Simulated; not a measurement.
Mulliken charges of C3H2FI, SMILES `FCC#CI` from B3LYP/def2-TZVPP (PBE0-D4/def2-TZVP geometry).

```csv
atom,x (Å),y (Å),z (Å),charge (e)
F1,-0.324,-1.783,0.884,-0.229
C2,0.452,-0.653,0.721,0.013
C3,-0.121,0.246,-0.263,-0.205
C4,-0.581,1.004,-1.076,-0.007
I5,-1.345,2.241,-2.413,0.220
H6,0.529,-0.153,1.692,0.104
H7,1.451,-0.970,0.409,0.104
```

By hand: the dipole of these point charges (1 e Å = 4.8032 D).

Σ q r = (0.019, 0.719, -0.444) e Å, of length 0.845 e Å = 4.06 D.

How does the dipole of the full density compare? (An estimate is asked.)

Computed: (0.195, 0.313, -0.060) e Å, 1.79 D; the point charges give 2.27 times that, at 36° from its direction.

Point charges leave out the atoms' own dipoles, such as those of lone pairs, and Mulliken's split depends on the basis, so the two needn't agree.

B3LYP here is the variant with VWN-RPA as its local correlation; programs differ in this.

Wall times of runs on this molecule (7 atoms): PBE0-D4/def2-TZVPP single point, 2.2 s; PBE0-D4/def2-TZVP relaxation, 22 s; PBE0-D4/def2-TZVP vibrational analysis, 83 s. They ran on 4 threads (processor not recorded). The program was a development build.
